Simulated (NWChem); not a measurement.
System: GaNH6O; SMILES of its parts N.[OH][GaH2]

NWChem printed, in part:

```
             Northwest Computational Chemistry Package (NWChem) 7.3.0
             --------------------------------------------------------

 C1  symmetry detected

                             Geometry "geometry" -> ""
                             -------------------------

 Output coordinates in angstroms (scale by  1.889725989 to convert to a.u.)

  No.       Tag          Charge          X              Y              Z
 ---- ---------------- ---------- -------------- -------------- --------------
    1 Ga                  31.0000    -0.44353869     0.29699215     0.00712539
    2 H                    1.0000    -1.15958084     0.35652441     1.41828752
    3 H                    1.0000    -1.17156305     0.45779996    -1.39657074
    4 O                    8.0000     1.34197650     0.81853985     0.05843575
    5 H                    1.0000     1.56861771     1.45589832    -0.64041081
    6 N                    7.0000     0.31368827    -1.71813064    -0.00652081
    7 H                    1.0000     0.13118811    -2.29288005    -0.83853152
    8 H                    1.0000     0.14478349    -2.28810997     0.83188881
    9 H                    1.0000     1.30462393    -1.41739380    -0.01739075

 Effective nuclear repulsion energy (a.u.)     209.4997553043

  pbe96 is a nonlocal functional; adding pw91lda local functional.

                                 NWChem DFT Module
                                 -----------------

 Summary of "ao basis" -> "ao basis" (spherical)
 ------------------------------------------------------------------------------
       Tag                 Description            Shells   Functions and Types
 ---------------- ------------------------------  ------  ---------------------
 Ga                         def2-svp                12       32   5s4p3d
 H                          def2-svp                 3        5   2s1p
 O                          def2-svp                 6       14   3s2p1d
 N                          def2-svp                 6       14   3s2p1d

            General Information
            -------------------
          SCF calculation type: DFT
          Wavefunction type:  closed shell.
          No. of atoms     :     9
          No. of electrons :    52
           Alpha electrons :    26
            Beta electrons :    26
          Charge           :     0
          Spin multiplicity:     1
          Use of symmetry is: off; symmetry adaption is: off
          Maximum number of iterations: 150
          AO basis - number of functions:    90
                     number of shells:    42
          Convergence on energy requested:  1.00D-06
          Convergence on density requested:  1.00D-05
          Convergence on gradient requested:  5.00D-04

              XC Information
              --------------
                     Hartree-Fock (Exact) Exchange  1.000
                     LC-wPBE(h)Exchange Functional  1.000
            Perdew 1991 LDA Correlation Functional  1.000 local
           PerdewBurkeErnz. Correlation Functional  1.000 non-local

           Range-Separation Parameters
           ---------------------------
           Alpha           :  0.00
           Beta            :  1.00
           Gamma           :  0.30
           Short-Range HF  :     F

             Grid Information
             ----------------
          Grid used for XC integration:  medium
          Radial quadrature: Mura-Knowles
          Angular quadrature: Lebedev.
          Tag              B.-S. Rad. Rad. Pts. Rad. Cut. Ang. Pts.
          ---              ---------- --------- --------- ---------
          Ga                  1.30      112           9.0       590
          H                   0.35       45          11.0       434
          O                   0.60       49          10.0       434
          N                   0.65       49          10.0       434
          Grid pruning is: on
          Number of quadrature shells:   480
          Spatial weights used:  Erf1

      Superposition of Atomic Density Guess
      -------------------------------------

 Sum of atomic energies:       -2054.90687056

      Non-variational initial energy
      ------------------------------

 Total energy =   -2055.780771
 1-e energy   =   -3281.210013
 2-e energy   =    1015.929487
 HOMO         =      -0.344353
 LUMO         =       0.044763

   convergence    iter        energy       DeltaE   RMS-Dens  Diis-err
 ---------------- ----- ----------------- --------- --------- ---------
 d= 0,ls=0.0,diis     1  -2057.6704680551 -2.27D+03  1.29D-02  8.24D-01
 d= 0,ls=0.0,diis     2  -2057.6689104950  1.56D-03  6.52D-03  1.05D+00
 d= 0,ls=0.0,diis     3  -2057.7625519066 -9.36D-02  1.00D-03  1.32D-02
 d= 0,ls=0.0,diis     4  -2057.7638158767 -1.26D-03  2.75D-04  2.96D-03
 d= 0,ls=0.0,diis     5  -2057.7640169755 -2.01D-04  8.76D-05  2.35D-04
  Resetting Diis
 d= 0,ls=0.0,diis     6  -2057.7640327973 -1.58D-05  2.91D-05  4.71D-06
 d= 0,ls=0.0,diis     7  -2057.7640335512 -7.54D-07  1.37D-05  1.51D-06
 d= 0,ls=0.0,diis     8  -2057.7640335867 -3.55D-08  6.17D-06  1.58D-06

         Total DFT energy =    -2057.764033586701
      One electron energy =    -3283.807988484502
           Coulomb energy =     1108.940793181451
    Exchange-Corr. energy =      -92.396593587989
 Nuclear repulsion energy =      209.499755304339

 Numeric. integr. density =       52.000006333433

                       DFT Final Molecular Orbital Analysis
                       ------------------------------------

 Vector   24  Occ=2.000000D+00  E=-3.825393D-01
              MO Center= -5.1D-03,  5.3D-01,  4.4D-01, r^2= 3.0D+00
   Bfn.  Coefficient  Atom+Function         Bfn.  Coefficient  Atom+Function
  ----- ------------  ---------------      ----- ------------  ---------------
    33      0.299855  2 H  s                 48      0.240657  4 O  pz
    14      0.232321  1 Ga pz                46      0.224892  4 O  px
    17      0.202048  1 Ga pz                47      0.197380  4 O  py
    51      0.182988  4 O  pz                49      0.155970  4 O  px
    34      0.139512  2 H  s                 50      0.137528  4 O  py

 Vector   25  Occ=2.000000D+00  E=-3.615120D-01
              MO Center=  5.8D-01,  5.9D-01, -2.9D-01, r^2= 2.6D+00
   Bfn.  Coefficient  Atom+Function         Bfn.  Coefficient  Atom+Function
  ----- ------------  ---------------      ----- ------------  ---------------
    46      0.425034  4 O  px                49      0.314734  4 O  px
    47     -0.257571  4 O  py                38      0.240490  3 H  s
    39      0.194665  3 H  s                 50     -0.189383  4 O  py
    12     -0.157854  1 Ga px                64     -0.138268  6 N  s
    14     -0.112890  1 Ga pz                87      0.101207  9 H  s

 Vector   26  Occ=2.000000D+00  E=-3.340536D-01
              MO Center=  4.6D-01,  6.2D-01,  1.1D-01, r^2= 2.8D+00
   Bfn.  Coefficient  Atom+Function         Bfn.  Coefficient  Atom+Function
  ----- ------------  ---------------      ----- ------------  ---------------
    48      0.379529  4 O  pz                47      0.326754  4 O  py
    51      0.286933  4 O  pz                50      0.257968  4 O  py
    34     -0.246024  2 H  s                 39      0.209212  3 H  s
    33     -0.206186  2 H  s                 38      0.181281  3 H  s
    14     -0.148077  1 Ga pz                64      0.110022  6 N  s

 Vector   27  Occ=0.000000D+00  E= 9.321269D-02
              MO Center= -2.1D-01, -1.1D+00, -2.8D-02, r^2= 5.9D+00
   Bfn.  Coefficient  Atom+Function         Bfn.  Coefficient  Atom+Function
  ----- ------------  ---------------      ----- ------------  ---------------
    64      1.182725  6 N  s                 16      0.672058  1 Ga py
    77     -0.602307  7 H  s                 82     -0.555663  8 H  s
    63      0.217559  6 N  s                 13      0.175587  1 Ga py
    87     -0.140102  9 H  s                  5     -0.135319  1 Ga s
    62      0.122451  6 N  s                 50     -0.115785  4 O  py

 Vector   28  Occ=0.000000D+00  E= 1.171612D-01
              MO Center=  2.1D-01,  3.6D-01, -2.0D-01, r^2= 6.1D+00
   Bfn.  Coefficient  Atom+Function         Bfn.  Coefficient  Atom+Function
  ----- ------------  ---------------      ----- ------------  ---------------
    64     -0.626820  6 N  s                 16      0.613239  1 Ga py
    45     -0.565462  4 O  s                 15      0.518063  1 Ga px
    82      0.445727  8 H  s                 77      0.433093  7 H  s
     5      0.419316  1 Ga s                 87      0.246820  9 H  s
    58      0.213642  5 H  s                 39     -0.207695  3 H  s

 Vector   29  Occ=0.000000D+00  E= 1.533147D-01
              MO Center= -1.1D+00,  3.1D-01, -2.1D-02, r^2= 5.7D+00
   Bfn.  Coefficient  Atom+Function         Bfn.  Coefficient  Atom+Function
  ----- ------------  ---------------      ----- ------------  ---------------
    15      1.314631  1 Ga px                34      0.897724  2 H  s
     5     -0.819723  1 Ga s                 39      0.739685  3 H  s
    87     -0.644253  9 H  s                 64      0.446522  6 N  s
    16     -0.395262  1 Ga py                45     -0.306886  4 O  s
    77     -0.281989  7 H  s                 82     -0.200553  8 H  s

     Multipole analysis of the density
     ---------------------------------

     L   x y z        total         alpha         beta         nuclear
     -   - - -        -----         -----         ----         -------
     0   0 0 0      0.000000    -26.000000    -26.000000     52.000000

     1   1 0 0      0.317199      0.158600      0.158600      0.000000
     1   0 1 0     -1.541599     -0.770800     -0.770800      0.000000
     1   0 0 1     -0.456093     -0.228047     -0.228047      0.000000

[...]
```

Level: LC-wPBE (HJS exchange hole, range parameter 0.3 per bohr)/def2-SVP, vertical spin-unrestricted ions. Structure relaxed at the PBE-D3(BJ)/def2-SVP level.

Question: Write an input that gives this output.

Answer: One answer among several that fit: the input that was run:
```
start job
memory heap 200 mb stack 900 mb global 1100 mb
geometry units angstroms noautoz
  Ga    -0.513902     0.275171     0.011194
  H     -1.475673     0.155787     1.263545
  H     -0.984657     0.548732    -1.482056
  O      1.196610     0.867135     0.442977
  H      1.505498     1.583152    -0.138303
  N      0.358139    -1.692062    -0.050754
  H      0.365538    -2.184650    -0.952523
  H      0.076452    -2.353094     0.684110
  H      1.313858    -1.348224     0.151461
end
basis spherical
  * library def2-svp
end
dft
  xc xwpbe 1.00 cpbe96 1.0 hfexch 1.00
  cam 0.3 cam_alpha 0.0 cam_beta 1.0
  iterations 150
  vectors input atomic output neutral.movecs
end
task dft energy
charge 1
dft
  odft
  mult 2
  vectors input atomic output cation.movecs
end
task dft energy
```
